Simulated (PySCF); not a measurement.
B(CCH)(H)(Me), SMILES C#CBC (CAM-B3LYP/def2-SVP optimised geometry):

```
9

B      0.322     0.673     0.000
C     -0.379    -0.677    -0.028
C     -0.942    -1.753    -0.049
H     -1.437    -2.707    -0.067
H      1.531     0.673     0.000
C     -0.441     2.034     0.000
H     -0.217     2.537    -0.959
H     -0.034     2.707     0.773
H     -1.531     1.963     0.107
```

Level of theory: CAM-B3LYP/def2-TZVP (PySCF).

**Question.** What are the frontier orbital energies and the dipole moment?

**Answer.** HOMO-2 -11.27 eV, HOMO-1 -9.93 eV, HOMO -9.25 eV, LUMO -0.77 eV, LUMO+1 1.65 eV; dipole moment 0.57 D.

On the same geometry PBE/def2-TZVP run with PySCF 2.14.0 gives HOMO-2 -8.30 eV, HOMO-1 -7.44 eV, HOMO -6.67 eV, LUMO -2.84 eV, LUMO+1 -0.23 eV; dipole moment 0.64 D.

Meta-Löwdin charges at CAM-B3LYP/def2-TZVP: B1 0.12, C2 -0.10, C3 -0.15, H4 0.18, H5 0.01, C6 -0.44, H7 0.14, H8 0.13, H9 0.12.
